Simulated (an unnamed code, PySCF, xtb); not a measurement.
Gas-phase reaction R1 + R2 → P1, each structure at its B3LYP-D3(BJ)/def2-SVP stationary point, reached from a drawn start (curvature not checked).
R1, Cl3Sb (SMILES [Cl][Sb]([Cl])[Cl]) (charge 0, multiplicity 1):
```xyz
4

Sb     0.001     0.000     0.870
Cl     2.083     0.000    -0.292
Cl    -1.042     1.804    -0.289
Cl    -1.042    -1.804    -0.289
```
R2: H6OSi2 (SMILES [SiH3]O[SiH3]), charge 0, multiplicity 1.
P1, Cl3H6OSbSi2 (SMILES [Cl][Sb]([Cl])[Cl].[SiH3]O[SiH3]) (charge 0, multiplicity 1):
```xyz
13

O     -0.020    -0.358     0.515
Si     1.425    -0.052     1.329
H      1.523     1.376     1.727
H      2.516    -0.416     0.388
H      1.492    -0.918     2.538
Si    -1.625    -0.150     1.013
H     -2.415    -1.323     0.567
H     -2.166     1.118     0.468
H     -1.610    -0.089     2.505
Sb     0.580    -0.466    -2.275
Cl     1.032    -0.273    -4.622
Cl     1.074     1.814    -1.715
Cl    -1.806    -0.265    -2.439
```

| level | reaction energy (meV) |
|---|---|
| GFN1-xTB | -21.4 |
| GFN2-xTB | -347.6 |
| HF/def2-TZVPPD | 194.1 |
| SVWN5/def2-TZVPPD | -423.4 |
| PBE/def2-TZVPPD | -88.4 |
| PBE-D4/def2-TZVPPD | -305.1 |
| BLYP/def2-TZVPPD | 107.8 |
| r2SCAN-D4/def2-TZVPPD | -247.2 |
| B3LYP/def2-TZVPPD | 50.2 |
| B3LYP-D3(BJ)/def2-TZVPPD | -326.0 |
| M06-2X/def2-TZVPPD | -335.5 |
| wB97M-V/def2-TZVPPD | -292.8 |
| SCS-MP2/def2-TZVPPD | -208.8 |
| CCSD(T)/def2-SVPD | -514.5 |

P less R. No zero-point or thermal terms; no spin–orbit coupling. One arrangement of each flexible species, with no search for the lowest. No counterpoise correction: basis-set superposition error overbinds such a complex, most of all in the smaller def2-SVPD basis, so the CCSD(T) row is no reference for the others.

Correlated levels freeze the cores. In cc and def2 sets filled d and f shells under p-block atoms count as core.

Programs: unnamed code (Gaussian orbitals); PySCF for M06-2X and the D3/D4 terms; xtb for the GFN methods. Each number belongs to the level named beside it. Elements past Kr take the def2 small-core potentials, without spin–orbit coupling.

The unnamed code is a first-principles code.
